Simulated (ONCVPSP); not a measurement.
## Building the ONCV potential for W (PBE, scalar-relativistic).

The input file (ONCVPSP 4.0.1):

```
# ATOM AND REFERENCE CONFIGURATION
# atsym  z   nc   nv     iexc    psfile
  W 74.00   10    4        4      upf
#
#   n    l    f
    1    0    2.00
    2    0    2.00
    2    1    6.00
    3    0    2.00
    3    1    6.00
    3    2   10.00
    4    0    2.00
    4    1    6.00
    4    2   10.00
    4    3   14.00
    5    0    2.00
    5    1    6.00
    5    2    4.00
    6    0    0.50
#
# PSEUDOPOTENTIAL AND OPTIMIZATION
# lmax
    2
#
#   l,   rc,      ep,       ncon, nbas, qcut
    0    1.65    0.00    4    7    7.50
    1    1.95    0.00    3    7    7.70
    2    2.65    0.00    4    9    6.60
#
# LOCAL POTENTIAL
# lloc, lpopt,  rc(5),   dvloc0
    4    1    1.10    1.00
#
# VANDERBILT-KLEINMAN-BYLANDER PROJECTORs
# l, nproj, debl
    0    2    1.90
    1    1    0.60
    2    1    0.80
#
# MODEL CORE CHARGE
# icmod, fcfact, rcfact
    3    3.00    1.30
#
# LOG DERIVATIVE ANALYSIS
# epsh1, epsh2, depsh
   -5.00    5.00    0.04
#
# OUTPUT GRID
# rlmax, drl
    6.00    0.01
#
# TEST CONFIGURATIONS
# ncnf
    4
# nvcnf
#   n    l    f
    4
    5    0    2.00
    5    1    6.00
    5    2    4.00
    6    0    2.00
#
    4
    5    0    2.00
    5    1    6.00
    5    2    4.00
    6    0    1.00
#
    4
    5    0    2.00
    5    1    6.00
    5    2    4.00
    6    0    0.00
#
    4
    5    0    1.00
    5    1    6.00
    5    2    4.00
    6    0    2.00
#
```

Command:

```bash
oncvpsp.x < W.dat > W.out
```

Resulting log (shortened: citation, most of the input echo, consistency checks and plot data are left out):

```
ONCVPSP  (Optimized Norm-Conservinng Vanderbilt PSeudopotential)
scalar-relativistic version 4.0.1

#   n    l    f        energy (Ha)
    1    0    2.00    -2.5544481E+03
    2    0    2.00    -4.4124093E+02
    2    1    6.00    -3.8589722E+02
    3    0    2.00    -1.0195087E+02
    3    1    6.00    -8.5564404E+01
    3    2   10.00    -6.6730814E+01
    4    0    2.00    -2.1372824E+01
    4    1    6.00    -1.5998820E+01
    4    2   10.00    -9.1906560E+00
    4    3   14.00    -1.6486715E+00
    5    0    2.00    -3.3343508E+00
    5    1    6.00    -2.0170664E+00
    5    2    4.00    -5.7705398E-01
    6    0    0.50    -5.7553374E-01

Reference configufation results
  iterations    29
  all-electron total energy (Ha)   -1.61419314D+04

Begin loop to  construct optimized pseudo wave functions
and semi-local pseudopoentials for all angular momenta

Calculating optimized projector #   1

 for l=   0

    Fraction of norm inside rc  0.936632
    Optimizing pswf for qcut=   7.51 a_B^-1,  ecut=  28.17 Ha
    Residual kinetic energy error=  4.95D-06 Ha

    Energy error per electron        Cutoff
         Ha          eV             Ha
         0.01000     0.27211       16.34
         0.00100     0.02721       20.94
         0.00010     0.00272       24.33
         0.00001     0.00027       27.27

Calculating optimized projector #   2

 for l=   0

    Fraction of norm inside rc  0.071029
    Optimizing pswf for qcut=   7.51 a_B^-1,  ecut=  28.17 Ha
    Residual kinetic energy error=  7.75D-06 Ha

    Energy error per electron        Cutoff
         Ha          eV             Ha
         0.01000     0.27211       14.11
         0.00100     0.02721       19.91
         0.00010     0.00272       24.25
         0.00001     0.00027       27.78

Calculating optimized projector #   1

 for l=   1

    Fraction of norm inside rc  0.932000
    Optimizing pswf for qcut=   7.70 a_B^-1,  ecut=  29.64 Ha
    Residual kinetic energy error=  8.42D-08 Ha

    Energy error per electron        Cutoff
         Ha          eV             Ha
         0.01000     0.27211        8.74
         0.00100     0.02721       11.07
         0.00010     0.00272       18.01
         0.00001     0.00027       22.72

Calculating optimized projector #   1

 for l=   2

    Fraction of norm inside rc  0.837564
    Optimizing pswf for qcut=   6.60 a_B^-1,  ecut=  21.78 Ha
    Residual kinetic energy error=  8.88D-09 Ha

    Energy error per electron        Cutoff
         Ha          eV             Ha
         0.01000     0.27211        9.89
         0.00100     0.02721       12.86
         0.00010     0.00272       15.36
         0.00001     0.00027       17.35

Construct Vanderbilt / Kleinmman-Bylander projectors

B matrix Hermiticity error, ll=   0
   1   2    4.1938E-04

  Orthonormal projector coefficients  1.2220E+01  1.9208E+00

Model core correction analysis
  based on d2Exc/dn_idn_j

d2excae - all-electron derivatives

   -2.848052D-02   -2.477723D-02   -1.158728D-02   -2.205200D-03
   -2.477724D-02   -2.490578D-02   -1.571336D-02   -3.782710D-03
   -1.158718D-02   -1.571319D-02   -2.087126D-02   -1.730216D-02
   -2.204635D-03   -3.781111D-03   -1.730234D-02   -3.444023D-02

d2excps - pseudofunction derivatives with no core correction

   -4.573080D-02   -3.577774D-02   -1.399153D-02   -3.966660D-03
   -3.577920D-02   -3.186448D-02   -1.749782D-02   -4.950870D-03
   -1.399181D-02   -1.749766D-02   -2.234407D-02   -1.779883D-02
   -3.966311D-03   -4.949204D-03   -1.779878D-02   -3.506406D-02

rms 2nd derivative error    6.214743E-03

rmatch, rhocmatch    0.9470   10.0916

Teter function model core charge with specified parameters

d2excps - pseudofunction derivatives with core correction

   -3.288022D-02   -2.784436D-02   -1.250260D-02   -2.702054D-03
   -2.784452D-02   -2.661472D-02   -1.647038D-02   -4.208762D-03
   -1.250251D-02   -1.647017D-02   -2.214826D-02   -1.766653D-02
   -2.701473D-03   -4.207038D-03   -1.766647D-02   -3.491113D-02

rms 2nd derivative error    1.711899E-03

Pseudoatom total energy  -67.953445

Diagnostic tests using Vanderbilt-Kleinman-Bylander pseudopotentials
  1 or more projectors used as specified by nproj input data

   l    rcore       rmatch      e in        delta e   norm test  slope test

   0   1.6517728   1.7019242  -3.3343508   0.0000022   1.0002106   1.0002039
   0   1.6517728   1.7019242  -0.5755337   0.0000065   1.0000519   1.0000436

   1   1.9529618   2.0122580  -2.0170664  -0.0000012   0.9999975   0.9999984

   2   2.6655618   2.7464940  -0.5770540  -0.0000006   0.9999982   1.0000042

 Testing for bound ghosts
   n   l    E NL Schr. Eq   E Basis Diag.   E Cutoff

   1   0       -3.334349       -3.334348     69.75
   2   0       -0.575527       -0.536752     69.75

   2   1       -2.017068       -2.017050     41.01

   3   2       -0.577055       -0.577018     48.60

 Testing for highly-localized positive-energy ghosts
       l    <radius>/rc     E Basis Diag.   E Cutoff

       0        0.847431        7.334993     69.75  WARNING - GHOST(+)

Test configuration 0

   n   l     f        eae           eps        diff
   1   0  2.0000-2554.44810974
   2   0  2.0000 -441.24092808
   2   1  6.0000 -385.89721933
   3   0  2.0000 -101.95086590
   3   1  6.0000  -85.56440429
   3   2 10.0000  -66.73081449
   4   0  2.0000  -21.37282354
   4   1  6.0000  -15.99882047
   4   2 10.0000   -9.19065601
   4   3 14.0000   -1.64867145
   5   0  2.0000   -3.33435082   -3.33434865    2.17D-06
   5   1  6.0000   -2.01706640   -2.01706755   -1.15D-06
   5   2  4.0000   -0.57705398   -0.57705462   -6.42D-07
   6   0  0.5000   -0.57553374   -0.57552722    6.52D-06

    Total energies and differences
      AE_ref= -1.61419314D+04  AE_tst= -1.61419314D+04  dif=  0.00D+00
      PS_ref= -6.79534451D+01  PS_tst= -6.79534451D+01  dif= -5.68D-14
      PSP excitation error=  5.68D-14

Test configuration 1

   n   l     f        eae           eps        diff
   1   0  2.0000-2554.01648257
   2   0  2.0000 -440.81249975
   2   1  6.0000 -385.46869021
   3   0  2.0000 -101.52222840
   3   1  6.0000  -85.13576036
   3   2 10.0000  -66.30236720
   4   0  2.0000  -20.94403960
   4   1  6.0000  -15.57010256
   4   2 10.0000   -8.76214472
   4   3 14.0000   -1.22032709
   5   0  2.0000   -2.90589091   -2.90437330    1.52D-03
   5   1  6.0000   -1.58764932   -1.58689148    7.58D-04
   5   2  4.0000   -0.16464925   -0.16466031   -1.11D-05
   6   0  2.0000   -0.20995059   -0.21011554   -1.65D-04

    Total energies and differences
      AE_ref= -1.61419314D+04  AE_tst= -1.61425134D+04  dif= -5.82D-01
      PS_ref= -6.79534451D+01  PS_tst= -6.85357703D+01  dif= -5.82D-01
      PSP excitation error=  3.73D-04

Test configuration 2

   n   l     f        eae           eps        diff
   1   0  2.0000-2554.29339267
   2   0  2.0000 -441.08744223
   2   1  6.0000 -385.74369191
   3   0  2.0000 -101.79738334
   3   1  6.0000  -85.41091876
   3   2 10.0000  -66.57739252
   4   0  2.0000  -21.21929772
   4   1  6.0000  -15.84531711
   4   2 10.0000   -9.03722917
   4   3 14.0000   -1.49534176
   5   0  2.0000   -3.18114191   -3.18052725    6.15D-04
   5   1  6.0000   -1.86379527   -1.86348444    3.11D-04
   5   2  4.0000   -0.43098130   -0.43101113   -2.98D-05
   6   0  1.0000   -0.44766545   -0.44776328   -9.78D-05

    Total energies and differences
      AE_ref= -1.61419314D+04  AE_tst= -1.61421869D+04  dif= -2.55D-01
      PS_ref= -6.79534451D+01  PS_tst= -6.82090466D+01  dif= -2.56D-01
      PSP excitation error=  1.12D-04

Test configuration 3

   n   l     f        eae           eps        diff
   1   0  2.0000-2554.61257383
   2   0  2.0000 -441.40399517
   2   1  6.0000 -386.06033646
   3   0  2.0000 -102.11383988
   3   1  6.0000  -85.72738216
   3   2 10.0000  -66.89373317
   4   0  2.0000  -21.53583630
   4   1  6.0000  -16.16181158
   4   2 10.0000   -9.35356450
   4   3 14.0000   -1.81143461
   5   0  2.0000   -3.49679521   -3.49752339   -7.28D-04
   5   1  6.0000   -2.17922323   -2.17960075   -3.78D-04
   5   2  4.0000   -0.73062511   -0.73055590    6.92D-05

    Total energies and differences
      AE_ref= -1.61419314D+04  AE_tst= -1.61416107D+04  dif=  3.21D-01
      PS_ref= -6.79534451D+01  PS_tst= -6.76326515D+01  dif=  3.21D-01
      PSP excitation error= -5.94D-05

Test configuration 4

   n   l     f        eae           eps        diff
   1   0  2.0000-2554.58536243
   2   0  2.0000 -441.36044808
   2   1  6.0000 -386.01785690
   3   0  2.0000 -102.05953080
   3   1  6.0000  -85.67322978
   3   2 10.0000  -66.84015425
   4   0  2.0000  -21.48413993
   4   1  6.0000  -16.11069236
   4   2 10.0000   -9.30185719
   4   3 14.0000   -1.75113938
   5   0  1.0000   -3.39232747   -3.40906152   -1.67D-02
   5   1  6.0000   -2.04806283   -2.06039559   -1.23D-02
   5   2  4.0000   -0.54395292   -0.54368988    2.63D-04
   6   0  2.0000   -0.49537087   -0.49669427   -1.32D-03

    Total energies and differences
      AE_ref= -1.61419314D+04  AE_tst= -1.61393742D+04  dif=  2.56D+00
      PS_ref= -6.79534451D+01  PS_tst= -6.53868129D+01  dif=  2.57D+00
      PSP excitation error= -9.40D-03
```

The run took about 2.8 s on one core of a shared server CPU.
